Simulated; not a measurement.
The numbers below are computed, except where a source is named.
Exchange energies: the exact (Fock) value of the Kohn-Sham orbitals and density-functional approximations, in hartree. Species: Ra+ [Rn] 7s1; Mg11+ 1s1; No [Rn] 5f14 7s2. Level of theory: non-relativistic Kohn-Sham, exchange-only B88, spin-polarised, spherical densities, point nucleus (a radial shooting solver on a logarithmic mesh with Libxc functionals). Every spin shell is full or empty, so the densities are truly spherical. Functionals are evaluated on that one density, not self-consistently.

| functional | Ra+ | Mg11+ | No |
|---|---|---|---|
| exact | -401.182 | -3.74527 | -511.660 |
| LDA | -386.39 | -3.2129 | -494.49 |
| B88 | -401.26 | -3.7135 | -512.15 |
| PBE | -399.66 | -3.6679 | -510.20 |
| PBEsol | -394.07 | -3.5088 | -503.57 |
| OPTX | -409.01 | -3.7233 | -523.03 |
| AM05 | -387.10 | -3.3331 | -495.29 |
| SOGGA | -394.05 | -3.5004 | -503.54 |
| B86b | -400.99 | -3.7034 | -511.78 |
| TPSS | -399.22 | -3.7459 | -509.39 |
| SCAN | -401.20 | -3.7459 | -511.79 |
| r2SCAN | -400.24 | -3.7459 | -510.61 |
| MVS | -401.28 | -3.7459 | -511.94 |

Time and hardware: 3 timed runs behind this took 0.07 to 0.48 s of wall time each, on one thread of Arm Neoverse N1. The hosts were shared with other jobs, which can slow a run.
